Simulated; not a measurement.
A set of 12 reactions (isomerisation), with CCSD(T)/CBS values in kJ/mol:

| reaction | ΔE |
| --- | --- |
| `[GeH3][CH2]N1C=C1` → `C=[C]1[CH2][GeH]1[NH2]` | -232.3 |
| `O=[C](S)[AlH][OH]` → `O[CH]1[S][Al]1[OH]` | -19.3 |
| `C[C@H]1CC[C@@H](C)CC1` → `C[C@H]1CC[C@H](C)CC1` | -7.1 |
| `C[Si@@H]1[SiH2][Si@@H]1Cl` → `C[Si]1(Cl)[SiH2][SiH2]1` | -8.4 |
| `C#CBF` → `FB1C=C1` | 1.8 |
| `CC#C[O][GeH3]` → `[CH3][GeH]1[CH]=[C]1O` | 10.2 |
| `[NH2][GeH]([OH])[CH2]F` → `N[CH](O)[GeH2][F]` | 30.3 |
| `FC1N[SiH2]O1` → `O/C(F)=N/[SiH3]` | 72.7 |
| `NC1=CS1` → `N=CC=S` | -117.9 |
| `C=CCCF` → `CC(C)=CF` | -17.7 |
| `CC1=CS1` → `SC1=CC1` | 21.6 |
| `C=CC[SiH](F)F` → `FC1(F)CC[SiH2]1` | 419.6 |

Isolated molecules relaxed with PBE0-D4/def2-TZVP; ΔE leaves out vibrations. CCSD(T)/CBS is the MP2 limit (def2-TZVPP, def2-QZVPP) plus CCSD(T) − MP2 in def2-TZVPP, frozen cores. DFT in def2-TZVPP. For Ge outer-core shells are correlated without core-valence functions, which leaves a few kJ/mol of doubt a bond. Scalar relativity is left out up to krypton. One conformer a species, not always the lowest.

(1) Give the mean, mean absolute and largest difference (level minus CCSD(T)/CBS, kJ/mol) for: PBE-D4, PBE0-D4, ωB97X-V, B2PLYP, PBE, r2SCAN, PBE0, MP2/def2-TZVPP, SCS-MP2/def2-TZVPP, CCSD/def2-TZVPP, CCSD(T)/def2-TZVPP, HF/def2-QZVPP, MP2/def2-QZVPP, MP2/CBS(def2). (An estimate is asked.)

The largest T1 diagnostic in the set is 0.017, for `O=[C](S)[AlH][OH]` (customary mark 0.02).

CCSD(T)/CBS is a level of theory with its own doubt, and the functionals carry their triple-zeta basis error, so these figures describe this set and don't rank the functionals.

Results:

(1) The calculation gave: 
| level | mean | mean absolute | largest |
| --- | --- | --- | --- |
| PBE-D4 | -8.3 | 14.3 | -49.7 |
| PBE0-D4 | -8.0 | 12.1 | -41.4 |
| ωB97X-V | -3.1 | 10.2 | -36.0 |
| B2PLYP | 0.9 | 5.1 | 19.3 |
| PBE | -8.2 | 14.2 | -48.6 |
| r2SCAN | -5.9 | 8.7 | -22.3 |
| PBE0 | -7.9 | 12.1 | -40.7 |
| MP2/def2-TZVPP | 0.6 | 3.0 | 6.8 |
| SCS-MP2/def2-TZVPP | 2.9 | 5.0 | 17.8 |
| CCSD/def2-TZVPP | 0.1 | 3.8 | 13.3 |
| CCSD(T)/def2-TZVPP | -0.9 | 4.0 | -11.3 |
| HF/def2-QZVPP | 7.4 | 13.3 | 59.4 |
| MP2/def2-QZVPP | 1.5 | 3.9 | 14.0 |
| MP2/CBS(def2) | 1.5 | 5.0 | 18.1 |

Wall-clock times of runs on species here (6 to 24 atoms): PBE-D4/def2-TZVPP single point (24 runs), 1.2 to 10 s each on 2 to 4 threads, plus one NVIDIA H100 GPU for 2 of the runs; wB97X-V/def2-TZVPP single point (24 runs), 3 to 19 s each on 2 to 4 threads, plus one NVIDIA H100 GPU for 2 of the runs; PBE0-D4/def2-TZVP relaxation (24 runs), 7 s to 2.5 min each on 2 to 4 threads, plus one NVIDIA H100 GPU for 2 of the runs; CCSD(T)/def2-TZVPP single point (24 runs), 7 s to 9.8 min each on 2 to 4 threads, plus one NVIDIA H100 GPU for 2 of the runs. They ran on various AMD EPYC, Arm Neoverse and Intel Xeon processors (where recorded). Some hosts and some GPUs were shared with other jobs. The program was a development build.
